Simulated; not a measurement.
The numbers below are computed, except where a source is named.
Neutral moscovium, 115 electrons, occupied as [Rn] 5f14 6d10 7s2 7p3 (a chosen configuration; the ground configuration is not known).

Code: a radial shooting solver on a logarithmic mesh with Libxc functionals. Model: Dirac Kohn-Sham, BP86, spin-unpolarised, spherical densities, finite nucleus; open shells are shared between the two j in proportion to 2j + 1; Fermi nuclear charge, rms radius 6.1 fm (estimated from 0.836 A^(1/3) + 0.57 fm).

Energy parts (eV):
| part | energy |
|---|---|
| total | -1387345.02 |
| kinetic | 2045371.68 |
| electron-nucleus | -3901569.12 |
| Hartree | 489188.07 |
| exchange-correlation | -20335.66 |

Orbitals (lengths in bohr, moments of r in powers of bohr; r(90%) holds 90 % of the orbital's charge):
| orbital | occ. | eigenvalue (eV) | <1/r> | r(90%) | <r^2> | <r^4> |
|---|---|---|---|---|---|---|
| 1s1/2 | 2 | -205910.0 | 199.5 | 0.0179 | 0.0001280 | 5.249e-08 |
| 2s1/2 | 2 | -42402.67 | 54.06 | 0.0620 | 0.001805 | 6.153e-06 |
| 2p1/2 | 2 | -41463.05 | 55.29 | 0.0518 | 0.001140 | 3.119e-06 |
| 2p3/2 | 4 | -28811.07 | 29.69 | 0.0706 | 0.002287 | 0.00001038 |
| 3s1/2 | 2 | -11436.46 | 18.75 | 0.152 | 0.01203 | 0.0002238 |
| 3p1/2 | 2 | -10945.78 | 18.94 | 0.144 | 0.01041 | 0.0001777 |
| 3p3/2 | 4 | -7872.609 | 12.15 | 0.178 | 0.01638 | 0.0004214 |
| 3d3/2 | 4 | -7074.405 | 12.04 | 0.157 | 0.01195 | 0.0002518 |
| 3d5/2 | 6 | -6568.495 | 11.10 | 0.166 | 0.01344 | 0.0003113 |
| 4s1/2 | 2 | -3314.130 | 7.932 | 0.313 | 0.05407 | 0.004189 |
| 4p1/2 | 2 | -3066.680 | 7.899 | 0.310 | 0.05209 | 0.003981 |
| 4p3/2 | 4 | -2183.410 | 5.597 | 0.372 | 0.07591 | 0.008320 |
| 4d3/2 | 4 | -1792.751 | 5.429 | 0.368 | 0.07168 | 0.007795 |
| 4d5/2 | 6 | -1654.580 | 5.090 | 0.384 | 0.07834 | 0.009255 |
| 4f5/2 | 6 | -1143.103 | 4.881 | 0.365 | 0.06643 | 0.007403 |
| 4f7/2 | 8 | -1102.094 | 4.755 | 0.372 | 0.06932 | 0.008015 |
| 5s1/2 | 2 | -885.7801 | 3.665 | 0.605 | 0.2072 | 0.05950 |
| 5p1/2 | 2 | -772.5132 | 3.577 | 0.617 | 0.2132 | 0.06392 |
| 5p3/2 | 4 | -514.7447 | 2.686 | 0.739 | 0.3062 | 0.1315 |
| 5d3/2 | 4 | -348.2859 | 2.487 | 0.789 | 0.3412 | 0.1694 |
| 5d5/2 | 6 | -312.5255 | 2.347 | 0.825 | 0.3729 | 0.2024 |
| 6s1/2 | 2 | -174.3220 | 1.653 | 1.21 | 0.8331 | 0.9653 |
| 6p1/2 | 2 | -131.6785 | 1.547 | 1.29 | 0.9349 | 1.239 |
| 5f5/2 | 6 | -114.4747 | 1.997 | 0.972 | 0.4892 | 0.3886 |
| 5f7/2 | 8 | -106.5383 | 1.945 | 0.996 | 0.5125 | 0.4276 |
| 6p3/2 | 4 | -74.2321 | 1.165 | 1.61 | 1.444 | 3.001 |
| 6d3/2 | 4 | -24.3450 | 0.9187 | 2.09 | 2.300 | 8.502 |
| 6d5/2 | 6 | -19.4151 | 0.8515 | 2.26 | 2.655 | 11.56 |
| 7s1/2 | 2 | -18.2064 | 0.6300 | 2.99 | 4.814 | 34.92 |
| 7p1/2 | 1 | -8.6680 | 0.5153 | 3.73 | 7.185 | 84.40 |
| 7p3/2 | 2 | -3.4695 | 0.3480 | 5.48 | 15.08 | 390.9 |

The highest occupied level is 7p3/2 at -3.469 eV. The electron density at the nucleus is 4.611e+07 e/bohr^3. Summed over all electrons, <r^2> = 96.59 bohr^2, which gives a Langevin (diamagnetic) susceptibility term of -76.5 x 10^-6 cm^3/mol.

Run on one thread of a shared host, so times are rough (Arm Neoverse N1): 0.3 s of CPU time, 0.3 s wall, 15 iterations on 2440 mesh points.
